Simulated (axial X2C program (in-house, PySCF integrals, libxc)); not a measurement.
# Working with the constants of CnF

A bond curve at the PBE0 level, with spin–orbit coupling, was computed with an in-house relativistic program for diatomic molecules (basis Cn dyall-cv3z [14s16p12d8f4g], F dyall-av3z [7s6p3d2f] (cores contracted in-house)) for the state Ω = 1/2 (⟨Sz⟩ = 0.42, ⟨Lz⟩ = 0.08 at PBE0). Its fit gives Re = 2.0711 Å, ωe = 428.1 cm⁻¹, ωexe = 5.67 cm⁻¹ and αe = 2.592e-03 cm⁻¹; the masses are 285.0000 and 18.9984 u. Two-component means X2C with spin–orbit coupling and atomic mean-field Coulomb and Gaunt terms.

Q: Find the reduced mass, Be and the force constant.

A: From the PBE0 values: μ = 17.8111 u. Be = 16.8576/(μ Re²) = 0.2206 cm⁻¹. k = 5.8918×10⁻⁷ μ ωe² = 1.92 mdyn/Å.

Q: Estimate the centrifugal constant by the Kratzer relation.

A: D = 4Be³/ωe² = 2.34e-07 cm⁻¹.

Q: Where do the fundamental and the first overtone lie?

A: ν(1←0) = ωe − 2ωexe = 416.8 cm⁻¹; ν(2←0) = 2ωe − 6ωexe = 822.2 cm⁻¹.

Q: Estimate De from a Morse curve and compare with the computed well depth of 0.936 eV to Cn + F.

A: De(Morse) = ωe²/(4ωexe) = 1.002 eV against 0.936 eV computed, a ratio of 1.07. For De the Morse form works well here.

Q: A Morse curve ties αe to the other constants (Pekeris). How well does that hold?

A: αe(Morse) = 6Be²/ωe × (√(ωexe/Be) − 1) = 2.777e-03 cm⁻¹; the PBE0 curve gives 2.592e-03 cm⁻¹, a ratio of 1.07.

One determinant describes the state; a PBE0 search over occupations chose it and may have missed a lower one. Dissociation energies refer to the lowest single-determinant-based atoms at the same level and basis. Density functionals use the spin component along the axis (collinear). The 2c atoms are single determinants rather than J levels; their spin–orbit lowering is only partly caught, and De is too large by that part. This holds for PBE0. Without a current term, density functionals place determinants with orbital angular momentum somewhat too high.

Time and hardware: the calculation behind this (2 atoms in its input) took 20 s on one thread of Intel Xeon at 2.3 GHz. The host was shared with other jobs.
